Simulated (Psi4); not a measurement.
## Vertical ionisation from total energies

System: CH3Cl3Si (SMILES C[Si](Cl)(Cl)Cl), singlet, at a GFN2-xTB geometry. Level: Psi4 1.11 with TPSS/6-31G. Sums are taken with unrounded values, so a last digit can differ.

Total energies at one geometry, open shells unrestricted:

| state | E (Eh) |
|---|---|
| charge +0, multiplicity 1 | -1710.05452 |
| charge +1, multiplicity 2 | -1709.64975 |
| charge +0, multiplicity 3 | -1709.79888 |

**Question.** Work out the vertical ionisation energy, the singlet-triplet gap.

**Answer.** IP = E(+1) - E(0) = 0.40477 Eh × 27.2114 eV/Eh = 11.01 eV. The triplet lies 0.25563 Eh = 6.96 eV above the singlet. All are values of this method in this basis, for the states on which the SCF converged; none is measured.
